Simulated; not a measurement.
Reactions of `BB([SiH3])S`.

Program: an electronic-structure code. Geometries: PBE0-D4/def2-TZVP. ΔE: electronic, gas phase. CCSD(T)/CBS adds triple-zeta CCSD(T) − MP2 to the extrapolated MP2 energy (def2 sets, frozen cores). This one scheme is used for every species, atoms too. Functionals use def2-TZVPP. B3LYP here is the variant with VWN-RPA as its local correlation; programs differ in this. No spin–orbit coupling; open shells (•) take unrestricted orbitals. Spin–orbit coupling would lower the free atoms: a little for B, S, Si. Elements past krypton have def2 core potentials. For I, Sn outer-core shells are correlated without core-valence functions, so the limit isn't a true one: a few kJ/mol of doubt a bond, and 10 to 20 or more in all where bonds break to atoms. Scalar relativity is left out up to krypton. One conformer a species, not always the lowest.

| reaction | r2SCAN-D4 (kJ/mol) | B3LYP-D4 (kJ/mol) | PBE0-D4 (kJ/mol) | CCSD(T)/CBS(def2) (kJ/mol) |
| --- | --- | --- | --- | --- |
| `BB([SiH3])S` + `CCCI` → `BCCI` + `CB([SiH3])S` | -42 | -42 | -41 | -43 |
| `BB([SiH3])S` → 2 B• + 6 H• + S• + Si• | 3195 | 3175 | 3168 | 3142 |
| `BB([SiH3])S` + NH₃ → `BB(N)[SiH3]` + H₂S | -21 | -27 | -22 | -22 |
| `BB([SiH3])S` + `F[CH]([SiH3])[SnH3]` → `B[B]([SiH3])[SnH3]` + `FC([SiH3])S` | 74 | 81 | 74 | 77 |
| `BB([SiH3])S` + CH₄ → `CB([SiH3])S` + BH₃ | 20 | 15 | 17 | 9 |
| `BB([SiH3])S` + `[SnH4]` → `B[B]([SiH3])[SnH3]` + H₂S | 70 | 73 | 70 | 62 |
| `BB([SiH3])S` + `CBCl` → `BBCl` + `CB([SiH3])S` | 27 | 23 | 25 | 21 |
| `BB([SiH3])S` + `[NH2][Zn][OH]` → `BB(N)[SiH3]` + `[OH][Zn][SH]` | -103 | -108 | -108 | -106 |
| `BB([SiH3])S` + H₂ → `BB[SiH3]` + H₂S | 80 | 75 | 79 | 77 |
| `BB([SiH3])S` + H₂O → `BB(O)S` + SiH₄ | -102 | -107 | -96 | -101 |

Largest T1 diagnostic: 0.017, for `[NH2][Zn][OH]`.

Wall times of runs on species here (2 to 12 atoms): PBE0-D4/def2-TZVPP single point (22 runs), 0.05 to 4.5 s each; r2SCAN-D4/def2-TZVPP single point (22 runs), 0.2 to 7 s each; CCSD(T)/def2-TZVPP single point (20 runs), 0.1 s to 5.2 min each; PBE0-D4/def2-TZVP vibrational analysis (20 runs), 0.15 s to 6.5 min each. They ran on 2 to 4 threads of various AMD EPYC, Arm Neoverse and Intel Xeon processors (where recorded). Some hosts were shared with other jobs. The program was a development build.
